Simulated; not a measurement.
All-electron atom: Hs3.25+ in [Rn] 5f14 6d2.25 7s1 7p1.5 (fractional occupations, a model configuration). All-electron calculation, scalar-relativistic Kohn-Sham, LDA (Slater exchange, Perdew-Wang correlation), spin-unpolarised, spherical densities, point nucleus. Program: a radial shooting solver on a logarithmic mesh with Libxc functionals.

X-ray form factor f0, the Fourier transform of the density (f0(0) = 104.75):

sin(theta)/lambda (1/angstrom)  f0 (electrons)
0.05                                   103.655
0.1                                    100.701
0.15                                    96.620
0.2                                     92.069
0.25                                    87.418
0.3                                     82.824
0.4                                     74.106
0.5                                     66.376
0.6                                     59.825
0.8                                     49.816
1                                       42.676
1.25                                    36.164
1.5                                     31.156
2                                       23.309

Time and hardware: the calculation behind this took 0.29 s of wall time on one thread (processor not recorded).
